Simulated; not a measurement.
The numbers below are computed, except where a source is named.
Dy20+, configuration [Kr] 4d10. Code: a radial shooting solver on a logarithmic mesh with Libxc functionals. Model: scalar-relativistic Kohn-Sham, XLYP, spin-unpolarised, spherical densities, point nucleus.

Local quantities along the radius. ELF = 1/(1 + alpha^2) is the electron localisation function; alpha = (tau - tau_W)/tau_unif compares the Pauli kinetic energy density with that of the uniform gas. tau is taken from the large components.

```
   r/bohr * ELF (the largest magnitude, 0.999, reaches the edge; | marks zero)
0.0007593 |                                                      *
 0.000973 |                                                      *
 0.001247 |                                                      *
 0.001585 |                                                      *
 0.002031 |                                                      *
 0.002603 |                                                      *
 0.003336 |                                                      *
 0.004274 |                                                      *
 0.005434 |                                                      *
 0.006963 |                                                      *
 0.008923 |                                                     *
  0.01143 |                                                    *
  0.01465 |                                                 *
  0.01863 |                                        *
  0.02387 |                        *
  0.03059 |                 *
   0.0392 |                      *
  0.04983 |                                  *
  0.06386 |                                        *
  0.08183 |                                  *
   0.1049 |                    *
   0.1344 |                     *
   0.1708 |                                   *
   0.2189 |                                        *
   0.2805 |                     *
   0.3595 |            *
   0.4606 |                                     *
   0.5856 |                                           *
   0.7504 |                                  *
   0.9616 |          *
    1.232 |*
    1.579 *
```

On this mesh the ELF has minima near r = 0.031, 0.12, 0.32 bohr, which separate the shells, and maxima near 0.064 (0.74), 0.19 (0.74), 0.59 (0.81).

The calculation behind this needed 0.1 s (wall time) on one thread of Arm Neoverse V2. The host was shared, so the time is rough.
